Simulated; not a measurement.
Reaction (cleavage of the Ge–Ge bond): `[F][GeH]([Cl])[GeH3]` + `OC(F)(F)F` → `FC(F)(F)[O][GeH3]` + `[F][GeH2][Cl]`

Gas-phase electronic energies from the program, PBE0-D4/def2-TZVP geometries. CCSD(T)/CBS is the MP2 limit (def2-TZVPP, def2-QZVPP) plus CCSD(T) − MP2 in def2-TZVPP, frozen cores. DFT in def2-TZVPP. For Ge outer-core shells are correlated without core-valence functions, which leaves a few kJ/mol of doubt a bond. Scalar relativity is left out up to krypton. Each species was taken in one conformer, which may not be the lowest.

`[F][GeH]([Cl])[GeH3]`:

Cartesian coordinates in Å:
```
F 1.102 1.651 -1.248
Ge -0.330 0.799 -0.750
Cl -1.471 2.219 0.390
Ge 0.354 -1.025 0.694
H -1.113 0.520 -2.042
H 1.235 -1.995 -0.104
H 1.131 -0.428 1.870
H -0.908 -1.742 1.189
```

`OC(F)(F)F`:

Z-matrix (Å, degrees):
```
C
F 1 1.340
F 1 1.319 2 108.6
O 1 1.341 2 112.3 3 -120.0
F 1 1.340 2 106.5 3 116.8
H 4 0.964 1 109.1 2 -59.9
```

`FC(F)(F)[O][GeH3]`:

```xyz
9

F     2.056    0.928    1.176
C     1.251    0.390    0.266
F     1.059    1.312   -0.703
F     1.918   -0.623   -0.314
O     0.122    0.001    0.826
Ge   -1.346   -0.425   -0.162
H    -2.013    0.891   -0.567
H    -0.876   -1.248   -1.363
H    -2.171   -1.228    0.841
```

`[F][GeH2][Cl]`:

Cartesian coordinates in Å:
```
F -1.243 0.929 -0.670
Ge -0.054 -0.144 -0.015
Cl 1.552 1.082 0.667
H 0.439 -1.022 -1.164
H -0.693 -0.845 1.182
```

Is it downhill or uphill in electronic energy at CCSD(T)/CBS, and by how much? (Best estimate.)

The calculation gave: Nearly level: ΔE = +0.6 kJ/mol.

What do these levels give: revPBE-D4, CAM-B3LYP-D4, PBE-QIDH, r2SCAN, CAM-B3LYP, HF/def2-SVP? (Estimate.)

The calculation gave: revPBE-D4 10.5, CAM-B3LYP-D4 -5.4, PBE-QIDH 1.7, r2SCAN 2.9, CAM-B3LYP -6.2, HF/def2-SVP -19.0 kJ/mol.

Largest T1 diagnostic among the species: 0.012.

Leaving LDA and LC-ωPBE aside and taking each functional with its dispersion term where it has one, the values, not all of them listed here, spread over 22.8 kJ/mol, from B97M-V to PBE-D4. From PBE to PBE0 (25 % exact exchange), in def2-TZVPP and without D4, ΔE moves by −3.5 kJ/mol.

Wall times of runs on species here (5 to 9 atoms): revPBE-D4/def2-TZVPP single point (4 runs), 1.3 to 2.3 s each; PBE0-D4/def2-TZVPP single point (4 runs), 1.6 to 3.6 s each; CAM-B3LYP-D4/def2-TZVPP single point (4 runs), 1.6 to 4.8 s each; B97M-V/def2-TZVPP single point (4 runs), 3.9 to 9 s each; PBE0-D4/def2-TZVP relaxation (4 runs), 13 to 54 s each; PBE0-D4/def2-TZVP vibrational analysis (4 runs), 28 s to 3.1 min each. They ran on 2 to 4 threads of Arm Neoverse V1 (where recorded). Some hosts were shared with other jobs. The program was a development build.
